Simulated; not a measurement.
## Reading a saddle point

A first-order saddle point of CH$_{9}$NOSi, singlet, PBE0-D4/def2-TZVP, with one imaginary mode of 1353i cm⁻¹:

Si1  (-0.244, -0.741, 0.534)
H2  (1.053, 0.620, 0.566)
O3  (-1.192, 0.291, -0.322)
C4  (-1.121, 1.690, -0.446)
H5  (-0.053, -0.715, 2.007)
H6  (-1.094, -1.956, 0.318)
H7  (1.606, -0.285, 0.156)
N8  (1.338, -1.400, -0.234)
H9  (-1.357, 1.960, -1.479)
H10  (-0.126, 2.068, -0.192)
H11  (-1.856, 2.160, 0.213)
H12  (1.317, -1.428, -1.247)
H13  (1.728, -2.265, 0.127)
(Å)

Basis: def2-TZVPP and def2-QZVPP; cores frozen in the correlated methods. Extrapolation: Hartree–Fock as exp(−7.88 √X), correlation as X^−2.97.

(1) Which contacts change along the imaginary mode, and what lies on either side? (A judgement: the text doesn't fix the answer.)

(2) Which side is lower, and how far does the saddle lie above each? (An estimate is asked for; the value comes from the calculation.)

No T1 diagnostic of these runs exceeds 0.012.

Answers

(1) By the calculation: The step is CH₆OSi ([CH3][O][SiH3]) + NH₃ → CH₇NOSi ([CH3][O][SiH2][NH2]) + H₂, with the molecules in contact on both sides. Shortening one way: Si1–N8, H2–H7; lengthening the same way: Si1–H2, H7–N8.
| pair | one side (Å) | saddle (Å) | other side (Å) |
| --- | --- | --- | --- |
| Si1–N8 | 2.62 | 1.88 | 1.71 |
| H2–H7 | 2.88 | 1.14 | 0.75 |
| Si1–H2 | 1.49 | 1.88 | 4.65 |
| H7–N8 | 1.01 | 1.21 | 2.89 |

(2) The calculation gives: The side with Si1–N8, H2–H7 short is lower by 33.7 kJ/mol; the saddle lies 216.5 kJ/mol above it and 182.9 kJ/mol above the other (CCSD(T) at an estimated basis limit (MP2 extrapolated from triple and quadruple zeta, plus CCSD(T) − MP2 in triple zeta); electronic energies).

Labels in which every atom is bracketed show which atoms are joined, not bond orders.

For scale, one of the runs: CCSD(T)/def2-TZVPP, 261 basis functions, launched by `dft run in.yaml --threads 4 --pin off --events-out ev --progress --plain --max-ram 9574MiB`. Hardware: 4 CPU threads of an Arm Neoverse V2, shared host. Wall time 2.6 min; peak host memory 6.2 GiB.
